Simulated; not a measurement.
Ideal-gas functions of BClFH$_{2}$InO, SMILES `FB(Cl)[O][InH2]` at 600 K and 1 bar, from a frequency run at PBE0-D4/def2-TZVP.

Molar mass 198.1 g/mol, point group Cs (symmetry number 1), electronic degeneracy 1, moments of inertia 60.192, 675.915, 725.86 u Å². Harmonic wavenumbers (cm⁻¹, unscaled): 25, 31, 78, 225, 392, 412, 541, 564, 598, 612, 737, 1160, 1484, 1889, 1906.

Use S(trans) = R[1.5 ln M + 2.5 ln T − 1.1517]; rotational temperatures θ = 24.2544 K / I; S(rot) = R[ln(√π/σ · √(T³/θAθBθC)) + 1.5]; for each mode x = 1.438777 ν̃/T, S = R[x/(eˣ − 1) − ln(1 − e⁻ˣ)] and H = RT x/(eˣ − 1); 1 cm⁻¹ = 0.0119627 kJ/mol; R = 8.31446 J/(mol·K).

Question: By hand: the entropy, in J/(mol·K).

Answer: Translation 189.4. Rotation: θ = 0.403, 0.0359, 0.0334 K, giving 128.8. Vibration, mode by mode: 31.71, 29.93, 22.27, 13.54, 9.13, 8.75, 6.71, 6.41, 6.00, 5.83, 4.58, 2.06, 1.11, 0.50, 0.48, in all 149.0. Electronic 0.0. Sum 467.2 J/(mol·K).

Question: By hand: H − E and G − E in kJ/mol, counted from the electronic energy.

Answer: Zero-point energy ½ × 10654 × 0.0119627 = 63.7; thermal vibration 36.8; translation, rotation and pV give 4 RT = 20.0. H − E = 120.5 kJ/mol, and G − E = 120.5 − 600 × 467.2/1000 = -159.8 kJ/mol.

Vibration gives 32 % of the entropy, 83.9 J/(mol·K) of it from the modes under 150 cm⁻¹: soft modes count most, and the harmonic formula is weakest for them. The sum counts one conformer and one mirror image; others add a mixing term.

Wall-clock times of runs on this molecule (7 atoms): PBE0-D4/def2-TZVP relaxation, 28 s; PBE0-D4/def2-TZVP vibrational analysis, 66 s. They ran on 4 threads of Intel Xeon 6975P-C. The hosts were shared, so the times are rough. The program was a development build.
